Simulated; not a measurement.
A set of 12 reactions (isomerisation), with CCSD(T)/CBS values in kJ/mol:

```tsv
reaction	ΔE
`C=C1OC[SiH2]1` → `[SiH3]C1=CCO1`	40.7
`CO[CH](C)[AlH2]` → `CC(C)[O][AlH2]`	-228.5
`C=C1OC[SiH2]1` → `C=C1[SiH2]C1O`	138.3
`CO[CH](C)[AlH2]` → `C[CH]([AlH2])CO`	-54.2
`C=C1OC[SiH2]1` → `C#C[SiH2]CO`	-2.3
`CO[CH](C)[AlH2]` → `CO[CH2][AlH][CH3]`	-42.7
`C=C1OC[SiH2]1` → `C[SiH]1C=CO1`	-185.3
`CO[CH](C)[AlH2]` → `C[CH](C)[AlH][OH]`	-281.7
`CO[CH](C)[AlH2]` → `C[CH2][Al]([CH3])[OH]`	-335.2
`C=C1OC[SiH2]1` → `O=C1CC[SiH2]1`	-74.1
`CO[CH](C)[AlH2]` → `[CH3][Al]([CH3])[CH2]O`	-125.1
`CC(C)C(C)C(C)(C)C` → `CC(C)CC(C)C(C)C`	0.5
```

Calculated with an electronic-structure code (gas phase, PBE0-D4/def2-TZVP geometries, no zero-point term in ΔE). CCSD(T)/CBS adds triple-zeta CCSD(T) − MP2 to the extrapolated MP2 energy (def2 sets, frozen cores). DFT in def2-TZVPP. Each species was taken in one conformer, which may not be the lowest.

(1) Give the mean, mean absolute and largest difference (level minus CCSD(T)/CBS, kJ/mol) for: PBE-D4, r2SCAN-D4, ωB97X-V, ωB97M-V, B2PLYP, r2SCAN, PBE0, MP2/def2-TZVPP, SCS-MP2/def2-TZVPP, CCSD/def2-TZVPP, CCSD(T)/def2-TZVPP, MP2/def2-QZVPP, HF/CBS(def2), MP2/CBS(def2). (An estimate is asked.)

The largest T1 diagnostic in the set is 0.023, for `C=C1[SiH2]C1O` (customary mark 0.02).

CCSD(T)/CBS is a level of theory with its own doubt, and the functionals carry their triple-zeta basis error, so these figures describe this set and don't rank the functionals.

Results:

(1) The calculation gave: 
| level | mean | mean absolute | largest |
| --- | --- | --- | --- |
| PBE-D4 | 7.1 | 14.0 | 34.5 |
| r2SCAN-D4 | 2.1 | 6.6 | 24.0 |
| ωB97X-V | 9.9 | 11.0 | 36.6 |
| ωB97M-V | 4.6 | 5.4 | 15.9 |
| B2PLYP | 0.9 | 3.1 | -7.6 |
| r2SCAN | 1.9 | 6.7 | 23.9 |
| PBE0 | 5.1 | 8.4 | 30.9 |
| MP2/def2-TZVPP | -4.2 | 5.2 | -10.4 |
| SCS-MP2/def2-TZVPP | 0.3 | 4.1 | 12.9 |
| CCSD/def2-TZVPP | 2.3 | 3.5 | 17.1 |
| CCSD(T)/def2-TZVPP | 1.8 | 2.6 | 5.9 |
| MP2/def2-QZVPP | -5.3 | 6.4 | -13.4 |
| HF/CBS(def2) | 6.5 | 14.1 | 65.8 |
| MP2/CBS(def2) | -6.0 | 7.1 | -15.6 |

Wall times of runs on species here (11 to 29 atoms): PBE-D4/def2-TZVPP single point (15 runs), 1.6 to 10 s each on 4 to 5 threads, plus one NVIDIA H100 GPU for 2 of the runs; wB97X-V/def2-TZVPP single point (15 runs), 4 to 11 s each on 4 to 5 threads, plus one NVIDIA H100 GPU for 2 of the runs; MP2/def2-QZVPP single point (15 runs), 15 to 39 s each on 4 to 5 threads, plus one NVIDIA H100 GPU for 2 of the runs; PBE0-D4/def2-TZVP vibrational analysis (9 runs), 98 s to 4.5 min each on 4 threads. They ran on various AMD EPYC, Arm Neoverse and Intel Xeon processors (where recorded). Some hosts and some GPUs were shared, and the program was a development build.
